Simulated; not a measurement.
A geometry optimisation was started from the structure below. Trisilylamine (intended: SMILES [SiH3]N([SiH3])[SiH3]), torsions set: Si1-N2-Si3-H8 = 120 deg, Si1-N2-Si4-H11 = 0 deg.

```xyz
13

Si     0.2938     1.6526     0.4620
N      0.0284     0.0394    -0.1471
Si    -1.6034    -0.5011    -0.4470
Si     1.3170    -1.1325    -0.0462
H     -0.6626     2.5340    -0.2028
H      0.0986     1.7042     1.9139
H      1.6672     2.0241     0.1302
H     -1.6994    -0.8390    -1.8654
H     -1.8337    -1.6771     0.3878
H     -2.5679     0.5531    -0.1132
H      2.5068    -0.5423     0.5775
H      0.8305    -2.2508     0.7580
H      1.6251    -1.5644    -1.4075
```
Charge 0, spin multiplicity 1.

Q: Does this structure survive relaxation with PBE0/def2-TZVP, restricted as run, and what comes out?

A: After 15 energy evaluations the energy has fallen by 3.01 kcal/mol and the intended bonds are there. The end point (Cs): first-order saddle, 71i cm⁻¹. The set torsions now read 83, 35°. The lowest imaginary mode moves mainly H12, H9, H13, H5, H7. The symmetry of the start probably held the run here.
Followed downhill from there, the structure relaxes by a further 0.49 kcal/mol and now the bonds are those of the previous point (now against before: another conformation, H–Si–N–Si torsions 0/60° against 26/28/29/35/37°). The end point (C3h): minimum. The set torsions now read 60, 0°.

Final geometry:
Bond lengths (Å): Si1–N2 1.736, Si1–H5 1.488, Si1–H6 1.487, Si1–H7 1.487, N2–Si3 1.737, N2–Si4 1.737, Si3–H8 1.487, Si3–H9 1.488, Si3–H10 1.487, Si4–H11 1.488, Si4–H12 1.487, Si4–H13 1.487; angles (°): N2–Si1–H5 107.3, N2–Si1–H6 111.5, N2–Si1–H7 111.5, H5–Si1–H6 109.2, H5–Si1–H7 109.2, H6–Si1–H7 108.2, Si1–N2–Si3 120.0, Si1–N2–Si4 120.1, Si3–N2–Si4 119.9, N2–Si3–H8 111.5, N2–Si3–H9 107.3, N2–Si3–H10 111.5, H8–Si3–H9 109.2, H8–Si3–H10 108.2, H9–Si3–H10 109.2, N2–Si4–H11 107.3, N2–Si4–H12 111.5, N2–Si4–H13 111.5, H11–Si4–H12 109.2, H11–Si4–H13 109.2, H12–Si4–H13 108.2.

Bonds are judged by distance (1.2 times the sum of covalent radii, 1.32 for bridging hydrogen, 1.5 where pieces are held stiffly; atoms across a flat four-ring of two O, N, S or halogen bridges, and doubly bridged s-block atoms, are not joined).
